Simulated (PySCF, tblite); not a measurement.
Species: CH₁₀N₂OSi₂.
Z-matrix (Å and degrees, GFN2-xTB geometry), rows numbered from 1:
```
C 
O   1  1.3907
Si  2  1.6272  1  128.06
Si  3  2.3055  2  111.51  1    53.83
N   4  1.7403  3  115.61  2   133.38
N   4  1.7306  3  107.80  2  -102.82
H   1  1.0914  2  108.21  3  -164.25
H   1  1.0936  2  110.46  3    76.58
H   1  1.0934  2  111.28  3   -44.19
H   3  1.4796  2  109.76  1   -72.56
H   3  1.4633  2   96.83  1   176.19
H   4  1.4743  3  117.08  2    13.71
H   5  1.0073  4  118.18  3   -69.33
H   5  1.0081  4  118.36  3    65.58
H   6  1.0070  4  119.52  3   -38.10
H   6  1.0076  4  117.67  3  -174.72
```

Method: CAM-B3LYP/def2-SVPD in PySCF (dipole) on a GFN2-xTB geometry, gas phase.

Masses are those of the commonest isotopes; rigid-rotor values at the optimised geometry. The values belong to one conformer with, in the numbering `[CH3:1][O:2][SiH2:3][SiH:4]([NH2:5])[NH2:6]`, C1–O2–Si3–Si4 54°, O2–Si3–Si4–N5 133°, Si3–Si4–N5–H -69° and 66°, Si3–Si4–N6–H -38° and -175°.

What are A, B and C (cm⁻¹)?

Ia = 136.84, Ib = 412.05, Ic = 464.57 u·Å²; 505379 MHz·u·Å²/I gives 3693, 1227 and 1088 MHz, that is A = 0.12319, B = 0.04091, C = 0.03629 cm⁻¹.

What kind of rotor is it?

An asymmetric top: κ = (2 × 1227 − 3693 − 1088)/(3693 − 1088) = -0.89.

What does the inertial defect say?

Not planar: Δ = Ic − Ia − Ib = -84.32 u·Å². For a rigid frame Δ = −2 Σ m c², so Σ m c² = 42.16 u·Å² lies off the ab plane: 14.55 from hydrogen and 27.61 from heavier atoms. The atom farthest from that plane is 2.05 Å away.

Give the other two planar moments, Paa and Pbb, and the rms extents of the mass along the axes.

Paa = Σ m a² = (Ib + Ic − Ia)/2 = 369.89 and Pbb = Σ m b² = (Ia + Ic − Ib)/2 = 94.68 u·Å². With the mass M = 122.03 u, the rms extents √(P/M) along a, b and c are 1.74, 0.88, 0.59 Å.

List the rotational levels J(Ka,Kc) to J = 2 (cm⁻¹).

Above 0(0,0):
J = 1: 1(0,1) 0.0772, 1(1,1) 0.1595, 1(1,0) 0.1641
J = 2: 2(0,2) 0.2314, 2(1,2) 0.3092, 2(1,1) 0.3231, 2(2,1) 0.5700, 2(2,0) 0.5702

Which lines would a microwave search look for?

The dipole components are |μa| = 1.25 D, |μb| = 0.20 D, |μc| = 0.87 D. The squared components, which scale the intensities, stand as 1.00 : 0.03 : 0.48 (a : b : c). Some lines, for components of 0.1 D or more:

| type | branch | J(Ka,Kc) | MHz | lower level (cm⁻¹) |
| --- | --- | --- | --- | --- |
| a | Q | 3(1,2) ← 3(1,3) | 832 | 0.534 |
| c | Q | 5(1,5) ← 5(0,5) | 1654 | 1.151 |
| b | R | 4(1,3) ← 3(2,2) | 2327 | 0.802 |
| b | Q | 2(1,1) ← 2(0,2) | 2750 | 0.231 |
| a | R | 2(1,1) ← 1(1,0) | 4767 | 0.164 |
| c | R | 1(1,0) ← 0(0,0) | 4920 | 0.000 |
| a | R | 4(3,1) ← 3(3,0) | 9269 | 1.225 |
| a | R | 4(2,2) ← 3(2,1) | 9309 | 0.803 |
| b | R | 4(1,4) ← 3(0,3) | 11114 | 0.462 |
| a | R | 5(0,5) ← 4(0,4) | 11461 | 0.769 |
| a | R | 5(4,2) ← 4(4,1) | 11584 | 2.126 |
| a | R | 5(2,3) ← 4(2,2) | 11670 | 1.113 |
| c | R | 2(2,0) ← 1(1,0) | 12173 | 0.164 |
| b | Q | 3(3,0) ← 3(2,1) | 12655 | 0.803 |
| b | R | 3(2,1) ← 2(1,2) | 14787 | 0.309 |
| c | R | 4(2,2) ← 3(1,2) | 16533 | 0.562 |
| c | Q | 4(4,1) ← 4(3,1) | 17741 | 1.534 |
| b | Q | 4(4,0) ← 4(3,1) | 17741 | 1.534 |
| b | Q | 4(4,1) ← 4(3,2) | 17742 | 1.534 |
| c | R | 3(3,0) ← 2(2,0) | 19621 | 0.570 |
| b | Q | 5(5,0) ← 5(4,1) | 22812 | 2.512 |
| b | R | 4(4,1) ← 3(3,0) | 27010 | 1.225 |
| c | R | 4(4,1) ← 3(3,1) | 27010 | 1.225 |
| c | R | 5(4,1) ← 4(3,1) | 29325 | 1.534 |
| c | R | 5(5,0) ← 4(4,0) | 34397 | 2.126 |

Estimate the classical rotational partition function at 100 K, 298.15 K and 500 K.

Point group C1, symmetry number σ = 1; q = (√π/σ)·√((kT/h)³/(ABC)), k/h = 20836.6 MHz/K: 75900 at 100 K, 391000 at 298.15 K, 849000 at 500 K.

Its lowest GFN2-xTB frequency is 10 cm⁻¹, too small to tell a flat minimum from a shallow saddle. No vibrational averaging or centrifugal distortion is included, and the geometry carries the error of its method. A rigid rotor knows nothing of inversion at nitrogen or internal rotation, which can split or shift real lines. Quadrupole hyperfine structure (14N) is left out.

Time: 32 s; peak memory 0.96 GiB. Hardware: one thread, Arm Neoverse V2 (aarch64), no GPU, shared host with 48 logical CPUs at a one-minute load of 9.2. This is the CAM-B3LYP/def2-SVPD job that gave the dipole, with the excitations it also computed.
